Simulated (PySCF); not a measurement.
Intended: C₄H₁₀N (SMILES [CH2]CNCC), doublet, at a GFN2-xTB geometry, R2SCAN/6-31G run with PySCF.

The PySCF input:
```python
from pyscf import gto, scf, dft

mol = gto.M(
    atom='''
C    -2.15482137    0.29339323    0.48279055
C    -1.29160991   -0.81450785    0.03983810
N    -0.03253089   -0.31963028   -0.54737206
C     0.96157458    0.16326117    0.39034031
C     0.96157458    0.16326117    0.39034031
C     2.24256235    0.51336571   -0.35709160
H    -1.90397431    0.84623795    1.36912853
H    -2.84054488    0.74917402   -0.20670413
H    -1.78078954   -1.41064441   -0.73531480
H    -1.01255376   -1.47168993    0.86845561
H    -0.23896585    0.39857822   -1.23667236
H     1.15768304   -0.64664969    1.09984773
H     0.62685749    1.04197185    0.96515413
H     3.02106345    0.79843507    0.34564283
H     2.07134704    1.34256564   -1.04046703
H     2.58135954   -0.34364031   -0.93273010
''',
    basis='6-31g',
    charge=0,
    spin=1,
    verbose=4,
)

mf = dft.UKS(mol)
mf.xc = 'r2scan'
mf.kernel()
```

The log (banner, timings and long lists left out):

```
PySCF version 2.14.0

[INPUT] verbose = 4
[INPUT] num. atoms = 16
[INPUT] num. electrons = 47
[INPUT] charge = 0
[INPUT] spin (= nelec alpha-beta = 2S) = 1
[INPUT] symmetry False subgroup None
[INPUT] Mole.unit = angstrom
[INPUT] Symbol           X                Y                Z      unit          X                Y                Z       unit  Magmom
[INPUT]  1 C     -2.154821370000   0.293393230000   0.482790550000 AA   -4.072022236660   0.554432851502   0.912341915028 Bohr   0.0
[INPUT]  2 C     -1.291609910000  -0.814507850000   0.039838100000 AA   -2.440788989674  -1.539196762808   0.075283098323 Bohr   0.0
[INPUT]  3 N     -0.032530890000  -0.319630280000  -0.547372060000 AA   -0.061474472688  -0.604013690318  -1.034383281639 Bohr   0.0
[INPUT]  4 C      0.961574580000   0.163261170000   0.390340310000 AA    1.817112604544   0.308518898076   0.737636281278 Bohr   0.0
[INPUT]  5 C      0.961574580000   0.163261170000   0.390340310000 AA    1.817112604544   0.308518898076   0.737636281278 Bohr   0.0
[INPUT]  6 C      2.242562350000   0.513365710000  -0.357091600000 AA    4.237828658761   0.970120593643  -0.674805325383 Bohr   0.0
[INPUT]  7 H     -1.903974310000   0.846237950000   1.369128530000 AA   -3.597989994108   1.599157961713   2.587277951028 Bohr   0.0
[INPUT]  8 H     -2.840544880000   0.749174020000  -0.206704130000 AA   -5.367851867736   1.415733717439  -0.390614194516 Bohr   0.0
[INPUT]  9 H     -1.780789540000  -1.410644410000  -0.735314800000 AA   -3.365204516090  -2.665731594049  -1.389543587339 Bohr   0.0
[INPUT] 10 H     -1.012553760000  -1.471689930000   0.868455610000 AA   -1.913449292799  -2.781090907980   1.641143254242 Bohr   0.0
[INPUT] 11 H     -0.238965850000   0.398578220000  -1.236672360000 AA   -0.451580009624   0.753203675017  -2.336972066220 Bohr   0.0
[INPUT] 12 H      1.157683040000  -0.646649690000   1.099847730000 AA    2.187703884654  -1.221990812635   2.078410988425 Bohr   0.0
[INPUT] 13 H      0.626857490000   1.041971850000   0.965154130000 AA    1.184588975232   1.969041426006   1.823876973693 Bohr   0.0
[INPUT] 14 H      3.021063450000   0.798435070000   0.345642830000 AA    5.708982525434   1.508823610548   0.653170285620 Bohr   0.0
[INPUT] 15 H      2.071347040000   1.342565640000  -1.040467030000 AA    3.914278614529   2.537081363851  -1.966197728340 Bohr   0.0
[INPUT] 16 H      2.581359540000  -0.343640310000  -0.932730100000 AA    4.878062559633  -0.649386071261  -1.762604437138 Bohr   0.0

WARN: Atoms [3 4] have the same coordinates

WARN: Atoms [4 3] have the same coordinates

Traceback (most recent call last):
  File "input.py", line 3, in <module>
  File "site-packages/pyscf/gto/mole.py", line 119, in M
  File "site-packages/pyscf/gto/mole.py", line 2624, in build
  File "site-packages/pyscf/gto/mole.py", line 2854, in dump_input
  File "site-packages/pyscf/gto/mole.py", line 2440, in enuc
  File "site-packages/pyscf/gto/mole.py", line 1545, in classical_coulomb_energy
RuntimeError: Ill geometry
```

Question: What went wrong, and how is it mended?

Answer: The line of atom 4 was pasted twice. The program stops before any SCF cycle: `RuntimeError: Ill geometry`. Mend: delete the second copy.
```diff
     atom='''
-C    -2.15482137    0.29339323    0.48279055
-C    -1.29160991   -0.81450785    0.03983810
-N    -0.03253089   -0.31963028   -0.54737206
-C     0.96157458    0.16326117    0.39034031
-C     0.96157458    0.16326117    0.39034031
-C     2.24256235    0.51336571   -0.35709160
-H    -1.90397431    0.84623795    1.36912853
-H    -2.84054488    0.74917402   -0.20670413
-H    -1.78078954   -1.41064441   -0.73531480
-H    -1.01255376   -1.47168993    0.86845561
-H    -0.23896585    0.39857822   -1.23667236
-H     1.15768304   -0.64664969    1.09984773
-H     0.62685749    1.04197185    0.96515413
-H     3.02106345    0.79843507    0.34564283
-H     2.07134704    1.34256564   -1.04046703
-H     2.58135954   -0.34364031   -0.93273010
+C    -2.154821    0.293393    0.482791
+C    -1.291610   -0.814508    0.039838
+N    -0.032531   -0.319630   -0.547372
+C     0.961575    0.163261    0.390340
+C     2.242562    0.513366   -0.357092
+H    -1.903974    0.846238    1.369129
+H    -2.840545    0.749174   -0.206704
+H    -1.780790   -1.410644   -0.735315
+H    -1.012554   -1.471690    0.868456
+H    -0.238966    0.398578   -1.236672
+H     1.157683   -0.646650    1.099848
+H     0.626857    1.041972    0.965154
+H     3.021063    0.798435    0.345643
+H     2.071347    1.342566   -1.040467
+H     2.581360   -0.343640   -0.932730
 ''',
```
The mended run converges to -212.92081 Eh.
